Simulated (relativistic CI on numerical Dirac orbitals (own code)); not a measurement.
Computed by Dirac-Coulomb-Breit CI, KLI orbitals optimised for each configuration, model QED, valence Slater integrals scaled by 0.85, P86 correlation energy added to each configuration (own radial code, finite nucleus).

Configurations in the expansion (outside the closed core [Xe] 4f14 5d10): 6s2 6p6, 6s2 6p5 6d, 6s2 6p5 6f, 6s2 6p5 7s, 6s2 6p5 7p, 6s2 6p5 5f, 6s 6p6 6d, 6s2 6p5 8s, 6s2 6p5 7d, 6s2 6p5 8p, 6s2 6p5 9s, 6s2 6p5 8d, 6s2 6p5 5g, 6s2 6p5 9p, 6s2 6p5 7f, 6s 6p6 6f, 6p6 6d2, 6p5 6d3, 6p5 6d2 6f, 6p5 6d2 7s, 6p5 6d2 7p, 6p5 5f 6d2. Double excitations out of closed p, d and f shells are left out; levels of such configurations are missing from the list, as are those of other unlisted configurations, and high levels can miss mixing partners. These lack a partner that the ground configuration has and come out too high: 6s2 6p5 8s, 6s2 6p5 7d, 6s2 6p5 8p, 6s2 6p5 9s, 6s2 6p5 8d.

For a near-neutral ion this model can misplace configurations by up to about 10,000 cm⁻¹ (more where the count of f electrons changes) and terms by 10 to 25 % of their spread. Rates follow the energies as ν³ (E1, M1) or ν⁵ (E2), so they and the lifetimes can be off by large factors. The fine structure of a lone outer electron comes out too small, for d and f at times inverted, and misplaced configurations move strength between like terms.

Outline of the computed level scheme of Ra III. Lowest level of each configuration: 6s2 6p6 1S_0 at 0.0000 eV; 6s2 6p5 6d 3P°_0 at 14.8815 eV; 6s2 6p5 7s 3P°_2 at 15.2905 eV; 6s2 6p5 7p 3S_1 at 19.0069 eV; 6s2 6p5 5f 3D_1 at 19.4965 eV; 6s2 6p5 8s 3P°_2 at 23.6444 eV; 6s2 6p5 7d 3P°_0 at 23.8784 eV; 6s2 6p5 8p 3S_1 at 24.9604 eV.

Some strong electric-dipole decays among the lowest 45 levels: 6s2 6p5 7d 1P°_1 → 6s2 6p6 1S_0 (2.7e+10 s⁻¹); 6s2 6p5 6d 3D°_1 → 6s2 6p6 1S_0 (1.5e+10 s⁻¹); 6s2 6p5 6d 1P°_1 → 6s2 6p6 1S_0 (1.3e+10 s⁻¹); 6s2 6p5 7s 1P°_1 → 6s2 6p6 1S_0 (1.4e+09 s⁻¹); 6s2 6p5 8s 1P°_1 → 6s2 6p6 1S_0 (1.4e+09 s⁻¹); 6s2 6p5 7s 3P°_1 → 6s2 6p6 1S_0 (8.1e+08 s⁻¹); 6s2 6p5 7d 3P°_0 → 6s2 6p5 7p 3S_1 (7.9e+08 s⁻¹); 6s2 6p5 7d 3F°_3 → 6s2 6p5 7p 3D_2 (6.1e+08 s⁻¹).

Rates of lines that live on the mixing of spin multiplicities can be off by large factors.

LS names give the leading component of a level, which can be under half, so a name can repeat, a term be missing and a line seem to break the LS rules.

The run behind this needed 4 s on one thread of Arm Neoverse V1. The host was shared with other jobs, which can slow a run.
